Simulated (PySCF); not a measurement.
# ThN: energy against distance

Set-up: basis Th ANO-RCC-VDZP, N ANO-RCC-VDZP; spin-free X2C with a Gaussian nucleus; PySCF 2.14. Energies in eV from Th (6d2 7s2) + N in their ground configurations at the same level. State: doublet, about 0.4 electrons in the 5f shell (Mulliken).

| R (Å) | M06-2X |
| --- | --- |
| 1.669 | -4.660 |
| 1.743 | -5.394 |
| 1.798 | -5.657 |
| 1.854 | -5.733 |
| 1.910 | -5.660 |
| 1.984 | -5.389 |
| 2.076 | -4.850 |
| 2.188 | -4.021 |

Put a parabola through the three lowest points of the M06-2X curve and estimate Re, k and ωe (reduced mass 13.21 u; 1 eV/Å² = 0.16022 mdyn/Å; ωe = 1302.8·√(k/μ) cm⁻¹).

Through R = 1.798, 1.854, 1.91 Å the second-order coefficient is 23.8 eV/Å², so Re ≈ 1.855 Å, k ≈ 7.61 mdyn/Å and ωe ≈ 989 cm⁻¹. A polynomial fit of higher order to the unrounded M06-2X energies gives Re = 1.852 Å, k = 7.68 mdyn/Å, ωe = 993 cm⁻¹; anharmonicity and rounding make the difference.

The higher-order fit for each curve: M06-2X: Re = 1.852 Å, ωe = 993 cm⁻¹, De = 5.73 eV.

Spin–orbit coupling is left out, which matters for elements this heavy, above all for dissociation energies. The state is the lowest single determinant that the PBE0 search found; with open d or f shells the true ground state can be another one.
